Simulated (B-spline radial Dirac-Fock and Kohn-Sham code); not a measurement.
Two-hole binding energies of No¹⁹⁺

System: nobelium as No¹⁹⁺ in the configuration [Xe] 4f14 5d10 5f3 6s2.

These are calculated numbers from a radial atomic solver; the model is relaxed Dirac-Fock hole states (ΔSCF) with Breit and QED corrections and a finite nucleus. U is the two-hole binding energy less the two single-hole energies, the effective repulsion of the holes after relaxation. Each two-hole energy is an average over J within one jj subconfiguration.

```
          holes  E(a) (eV)  E(b) (eV)  E(ab) (eV)  U (eV)
   1s⁻¹ 2p3/2⁻¹   149648.8    22300.8           ?       ?
   2s⁻¹ 2p3/2⁻¹    29681.4    22300.8     52323.0   340.8
   2p1/2⁻¹ 3s⁻¹    28705.8     8136.4     37022.9   180.7
2p1/2⁻¹ 3d3/2⁻¹    28705.8     5482.2     34368.2   180.2
   2p3/2⁻¹ 3s⁻¹    22300.8     8136.4     30608.0   170.7
2p3/2⁻¹ 3p1/2⁻¹    22300.8     7690.6     30178.4   187.1
        3p3/2⁻²     6163.4     6163.4     12443.2   116.4
3d3/2⁻¹ 3d5/2⁻¹     5482.2     5196.7     10815.1   136.2
        3d5/2⁻²     5196.7     5196.7     10525.5   132.1
        4d3/2⁻²     1592.0     1592.0      3243.1    59.1
        4d5/2⁻²     1517.5     1517.5      3092.9    57.8
4f5/2⁻¹ 4f7/2⁻¹     1088.6     1068.2      2219.1    62.3
        5p3/2⁻²      713.4      713.4      1460.7    33.9
5d3/2⁻¹ 5d5/2⁻¹      574.7      556.3      1163.3    32.3
```

Problem. Give the missing two-hole energy and U.

Solution. E(ab) = 172481.6 eV and U = 532.0 eV.
